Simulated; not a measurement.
The numbers below are computed, except where a source is named.
Problem. The mean radii <r> (bohr) of the occupied orbitals of an atom or ion are listed with their occupations. Code: a radial shooting solver on a logarithmic mesh with Libxc functionals. Model: non-relativistic Kohn-Sham, PBE, spin-polarised, spherical densities, point nucleus.

orbital  occ.      <r>
1s down     1  0.01527
1s up       1  0.01527
2s up       1  0.06370
2s down     1  0.06369
2p up       3  0.05366
2p down     3  0.05366
3s up       1   0.1571
3s down     1   0.1570
3p up       3   0.1486
3p down     3   0.1485
3d up       5   0.1283
3d down     5   0.1282
4s up       1   0.3210
4s down     1   0.3213
4p up       3   0.3177
4p down     3   0.3181
4d up       5   0.3078
4d down     5   0.3083
4f up       7   0.2831
4f down     3   0.2837

Name the element and its charge. Open shells, if any, are filled with parallel spins first.

Solution. Z = 99, einsteinium, charge +43: Es43+ in [Kr] 4d10 4f10. The 1s radius gives Z: for a bare nucleus <r> = 1.5/Z, 0.01515 bohr for Z = 99, and screening makes it slightly larger (0.01527 here). The occupations add up to 56, and the charge is Z minus that.

Time and hardware: the run behind this needed 0.22 s (wall time) on one thread (processor not recorded).
